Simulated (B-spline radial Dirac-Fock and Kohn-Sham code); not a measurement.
The computed values come from a radial atomic solver: independent-particle rates on relativistic LDA orbitals of the hole state (multipoles up to L = 3, Coulomb Auger matrix elements, transition energies from Dirac-Fock). Free neutral atoms.

**Question.** Order these holes by fluorescence yield, smallest first.
A. Ca L3 (2p3/2)
B. Am M4 (3d3/2)
C. Rb M4 (3d3/2)
D. Lu M4 (3d3/2)
E. Tl M4 (3d3/2)

**Answer.** C (0.000145), A (0.000238), D (0.0103), E (0.0290), B (0.0543).

**Question.** Order these holes by fluorescence yield, smallest first.
A. Hg M5 (3d5/2)
B. Eu M5 (3d5/2)
C. Ac L2 (2p1/2)
D. Ag K (1s)
E. Nb M5 (3d5/2)

**Answer.** E (0.000232), B (0.00592), A (0.0261), C (0.478), D (0.830).

**Question.** Order these holes by natural width, smallest first.
A. Db L2 (2p1/2)
B. Mo L3 (2p3/2)
C. Er M5 (3d5/2)
D. Xe M4 (3d3/2)
E. Rg K (1s)

**Answer.** D (0.637 eV), C (1.32 eV), B (1.70 eV), A (13.9 eV), E (193 eV).
